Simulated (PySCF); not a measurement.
C₃H₆AlCl₂N, singlet, geometry from GFN2-xTB (such geometries of metal compounds can be far from the true shape), atoms displaced at random by about 0.03 Å a coordinate. Base run: TPSS/STO-3G, gradient (PySCF).

Here is a job for PySCF.
```python
from pyscf import gto, scf, dft

mol = gto.Mole()
mol.atom = '''
    Al    0.367923   -0.799786   -0.151126
    Cl    1.608363    0.399214   -1.375053
    Cl    0.826040   -0.683091    1.866776
    C    -0.370935   -2.453805   -0.894894
    H    -0.847781   -2.288105   -1.841974
    H    -1.149092   -2.810211   -0.243872
    H     0.371504   -3.256051   -0.962602
    C    -2.485361    2.673470    0.307847
    C    -1.745425    1.442948    0.066410
    N    -1.219416    0.477593   -0.132741
    H    -3.586769    2.523384    0.039184
    H    -2.077972    3.437142   -0.369700
    H    -2.381402    3.013729    1.332887
'''
mol.basis = 'sto-3g'
mol.charge = 0
mol.spin = 0
mol.verbose = 3
mol.build()

mf = dft.RKS(mol)
mf.xc = 'tpss'
mf.kernel()
g = mf.nuc_grad_method()
grad = g.kernel()
```

The coordinate followed is z of atom 1.

Variants of this job, named by their change:

```csv
change,dE/dx (Eh/bohr),net force (Eh/bohr)
base,0.026027,0.000113
grids.level = 0; grid_response = on,0.024749,0.000000
finite difference step (bohr) = 0.2; conv_tol = 1e-11,(withheld),-
conv_tol = 1e-4,0.026058,0.000113
density fitting = on,0.026023,0.000113
grids.level = 1; grid_response = off,0.026195,0.001393
grids.level = 1; grid_response = on,0.026132,0.000000
density fitting = on; auxbasis_response = off,0.026061,0.000601
grids.level = 0; grid_response = off,0.026308,0.016764
conv_tol = 1e-11,0.026027,0.000113
finite difference step (bohr) = 0.05; conv_tol = 1e-11,0.026178,-
grids.level = 5; grid_response = off,0.026041,0.000014
```

### Question
Fill in the missing entries.

### Answer

- finite difference step (bohr) = 0.2; conv_tol = 1e-11, dE/dx (Eh/bohr): 0.028740

The net force is zero for an exact gradient.
